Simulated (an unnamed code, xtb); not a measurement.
# Ranking isomers of C2H4BI

4 gas-phase structures of C2H4BI, found in a search over its isomers (lower ones may exist). Each was relaxed with GFN2-xTB; where two conformers were screened, the lower at r2SCAN-D4/def2-SVP is listed:

A. `CC=BI`, a singlet
B. `IB1CC1`, a singlet
C. `B/C=C/I`, a singlet
D. `C=CBI`, a singlet

**Question.** Make a reasoned guess at their ranking by r2SCAN-D4/def2-SVP single-point energy.

**Answer.** Calculated order at r2SCAN-D4/def2-SVP: D (0.0), B (10.0), A (21.0), C (29.5) kcal/mol.

Energies above the lowest of each column, in kcal/mol; the last columns are at B3LYP-D3(BJ)/def2-SVP geometries and were run for some of them only (a dash: not run or not comparable):

```tsv
structure	GFN2-xTB	HF/STO-3G	r2SCAN-D4/def2-SVP	B3LYP-D3(BJ)/def2-SVP	CCSD(T)/def2-SVP + ΔMP2/def2-TZVPP
D	0.0	0.0	0.0	0.0	0.0
B	11.9	3.2	10.0	15.0	15.5
A	15.9	22.3	21.0	–	–
C	24.1	24.2	29.5	–	–
```

Every level run on D puts it lowest or level with the lowest. Flexible structures stand in one conformer each, not always the lowest. Frequencies (B3LYP-D3(BJ)/def2-SVP) were run for B, D alone. Atoms past krypton carry core potentials in the def2 sets, without spin–orbit terms. ΔMP2 is the change of the MP2 energy from the smaller to the larger basis.

Over these structures GFN2-xTB departs from r2SCAN-D4/def2-SVP by 3.1 kcal/mol on average once a common shift is removed. The r2SCAN-D4/def2-SVP energy: about 2.5 s on a shared host (unnamed code).
